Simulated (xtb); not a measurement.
Here is a job for xtb.
```
$ xtb coord --gfn 0 --chrg -1 --uhf 1 --json

# file coord
$coord
      5.9427545541       1.0575439351       0.0397228179  n
      3.7574569710       0.6686589156       0.0251157641  c
      1.2087392027       0.2151014021       0.0080795051  c
     -0.5979790389       2.2362659533       0.1751296127  c
     -3.1276808523       1.7563595538       0.1559470217  c
     -4.0687596624      -0.7240568417      -0.0271965793  c
     -2.3274911780      -2.7271356367      -0.1924107235  c
      0.2124970760      -2.3048644667      -0.1777062732  c
      0.1051315681       4.1583566992       0.3172297229  h
     -4.4604236187       3.3171631806       0.2845157291  h
     -6.0837685064      -1.0826380997      -0.0406653944  h
     -3.0382054005      -4.6515830223      -0.3346383902  h
      1.5372890087      -3.8660794491      -0.3062513779  h
$end
```

**Question.** What does this run give for the total energy, partial charges in atom order?

**Answer.** 
```json
{
 "total_energy": "-21.8838 Eh",
 "partial_charges_in_atom_order": "N1 -0.90, C2 0.38, C3 -0.04, C4 -0.14, C5 -0.11, C6 -0.13, C7 -0.11, C8 -0.14, H9 0.06, H10 0.02, H11 0.02, H12 0.02, H13 0.06"
}
```
